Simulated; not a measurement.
Correlation energies from several functionals, in hartree. Species: Kr [Kr]; Am+ [Rn] 5f7 7s1. All-electron calculation, non-relativistic Kohn-Sham, PBE, spin-polarised, spherical densities, point nucleus. Program: a radial shooting solver on a logarithmic mesh with Libxc functionals. Every spin shell is full or empty, so the densities are truly spherical. Functionals are evaluated on that one density, not self-consistently.

| functional | Kr | Am+ |
|---|---|---|
| PW92 | -3.2686 | -9.9795 |
| VWN5 | -3.2833 | -10.019 |
| PZ | -3.2668 | -9.9830 |
| Chachiyo | -3.2210 | -9.8689 |
| PBEsol | -2.0139 | -6.6387 |
| AM05 | -3.0206 | -9.4390 |
| TPSS | -1.7674 | -5.9457 |
| revTPSS | -1.7946 | -5.9907 |
| r2SCAN | -1.7733 | -6.0244 |
| B95 | -2.1117 | -7.4330 |
| Tao-Mo | -1.6852 | -5.8346 |

Timing: of two timed runs behind this, the shorter needed 0.28 s of wall time and the longer 0.48 s, on one thread (processor not recorded).
